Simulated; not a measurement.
Frontier orbitals of CH4MgOS, SMILES `C[O][Mg][SH]`.

Charge 0, multiplicity 1. Correlated methods include outer-core shells of Mg, which these sets cover unevenly. The structure was optimised at the PBE0-D4/def2-TZVP level. It is one conformer, not always the lowest. Basis def2-TZVPP.

Orbital energies of one run (eV). Highest occupied ones, from the top: -9.47, -9.82, -9.84, -10.56, -13.32, -14.54, -14.55, -14.80, -20.98, -22.29, -29.54, -53.65, -53.80, -53.82. Empty: 0.42, 1.70, 2.04, 3.05, 3.47, 4.27.

Question: Which functional gave them?
A. PBE
B. BHLYP
C. ωB97X-V
D. r2SCANh

Answer: C. HOMO energies: ωB97X-V -9.47, BHLYP -8.17, r2SCANh -6.59, PBE -5.76 eV.

Wall-clock times of runs on this molecule (8 atoms): PBE0-D4/def2-TZVPP single point, 1.5 s; PBE0-D4/def2-TZVP vibrational analysis, 52 s. They ran on 2 threads (processor not recorded). The program was a development build.
